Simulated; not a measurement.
Consider the ligand exchange at the Si–C bond: `CC[SiH](Cl)OC` + HCl → `CO[SiH](Cl)Cl` + `CC`.

Gas-phase electronic energies from the program, PBE0-D4/def2-TZVP geometries. CBS: MP2 limit from def2 TZ/QZ plus the TZ coupled-cluster correction, frozen cores. This one scheme is used for every species. Functionals use def2-TZVPP. One conformer a species, not always the lowest.

(1) Is it downhill or uphill in electronic energy at CCSD(T)/CBS, and by how much? (Best estimate.)

(2) What do these levels give: PBE-QIDH, BHLYP, CCSD/def2-SVP, CCSD(T)/def2-TZVPP, SCS-MP2/def2-QZVPP, HF/CBS(def2)? (An estimate is asked.)

Largest T1 diagnostic among the species: 0.010.

Results:

(1) The calculation gave: Downhill: ΔE = -102.3 kJ/mol.

(2) The program gave: PBE-QIDH -105.1, BHLYP -110.9, CCSD/def2-SVP -100.8, CCSD(T)/def2-TZVPP -99.0, SCS-MP2/def2-QZVPP -106.3, HF/CBS(def2) -116.0 kJ/mol.

Leaving LDA and LC-ωPBE aside and taking each functional with its dispersion term where it has one, the values, not all of them listed here, spread over 8.0 kJ/mol, from B2PLYP to revPBE-D4. LDA lies +7.8 kJ/mol from PBE without D4. In def2-TZVPP, CCSD(T) changes the Hartree–Fock value by +16.7 kJ/mol (the triples alone add +1.1 kJ/mol) and MP2 changes it by +12.1 kJ/mol.

Wall-clock times of runs on species here (2 to 15 atoms): revPBE-D4/def2-TZVPP single point (4 runs), 0.2 to 19 s each on 2 to 4 threads, plus one NVIDIA H100 GPU for one of the runs; CCSD(T)/def2-QZVPP single point (2 runs), 0.95 s to 4.8 min each on 2 threads. The processor was Arm Neoverse V1 (where recorded). Some hosts and some GPUs were shared, so the times are rough. The program was a development build.
